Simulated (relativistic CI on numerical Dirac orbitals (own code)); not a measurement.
**What each ingredient does to the levels of Rn⁶⁰⁺**

Base calculation: Dirac-Coulomb-Breit CI, orbitals from a KLI potential per configuration, a model potential for QED, unscaled Slater integrals.

Configuration list (outside the closed core [Ne]): 3s²3p⁶3d⁸, 3s²3p⁵3d⁹, 3s²3p⁴3d¹⁰, 3s3p⁶3d⁹, 3p⁶3d¹⁰, 3s3p⁵3d¹⁰, 3s²3p⁶3d⁷4s, 3s²3p⁶3d⁷4p, 3s²3p⁴3d⁹4s, 3s²3p⁶3d⁷4d, 3s²3p⁴3d⁹4p, 3s²3p⁵3d⁸4s, 3s²3p⁶3d⁷4f, 3s²3p⁴3d⁹4d, 3s²3p⁵3d⁸4p, 3s3p⁵3d⁹4s. Levels of other configurations are missing.

The lowest level and the first level of each name with at least 55 % of one term (blank where a level has no safe partner in the second run):

| Level | Base (eV) | Shift (eV) |
| --- | --- | --- |
| 3s²3p⁶3d⁸ ³F4 | 0.00 | 0.00 |
| 3s²3p⁶3d⁸ ³F3 | 136.27 | +2.13 |
| 3s²3p⁶3d⁸ ¹G4 | 153.89 | +3.31 |
| 3s²3p⁶3d⁸ ³P1 | 154.84 | +0.61 |
| 3s²3p⁶3d⁸ ³F2 | 281.23 | +4.58 |
| 3s²3p⁵3d⁹ ³F°4 | 581.77 | +4.39 |
| 3s²3p⁵3d⁹ ³D°3 | 613.53 | +4.21 |
| 3s²3p⁵3d⁹ ¹P°1 | 627.02 | +3.09 |
| 3s²3p⁵3d⁹ ³P°0 | 746.22 | +5.43 |
| 3s²3p⁵3d⁹ ³F°3 | 748.06 | +7.14 |
| 3s²3p⁴3d¹⁰ ³P2 | 1203.90 | +8.30 |
| 3s²3p⁴3d¹⁰ ¹S0 | 1230.22 | +7.33 |
| 3s²3p⁵3d⁹ ³F°2 | 1384.45 | +13.59 |
| 3s3p⁶3d⁹ ³D3 | 1564.63 | +4.39 |
| 3s3p⁶3d⁹ ³D1 | 1704.79 | +6.49 |
| 3s²3p⁴3d¹⁰ ³P1 | 1863.89 | +14.82 |
| 3s²3p⁴3d¹⁰ ¹D2 | 1881.98 | +15.23 |
| 3s3p⁵3d¹⁰ ³P°2 | 2148.37 | +8.68 |
| 3s3p⁵3d¹⁰ ¹P°1 | 2192.26 | +8.26 |
| 3s²3p⁶3d⁷4s ⁵F5 | 2413.06 | +1.47 |
| 3s²3p⁴3d¹⁰ ³P0 | 2543.58 | +21.36 |
| 3s²3p⁶3d⁷4s ⁵F4 | 2550.79 | +3.33 |

At this charge energies of transitions that change n are usually good to better than 1 %, and those within a shell (Δn = 0) to a few per cent.

Q: One thing was changed in a second run, which moved the levels as shown. Which?
A. configuration mixing switched off
B. non-relativistic limit
C. QED terms removed
D. Breit term removed

A: D. Breit term removed. The Breit term mainly narrows fine-structure intervals, so removing it widens them.

LS names give the leading component of a level, which can be under half, so a name can repeat, a term be missing and a line seem to break the LS rules.

Time and hardware: of two timed runs behind this, the shorter took 0.46 s of wall time and the longer 0.66 s, on one thread (processor not recorded).
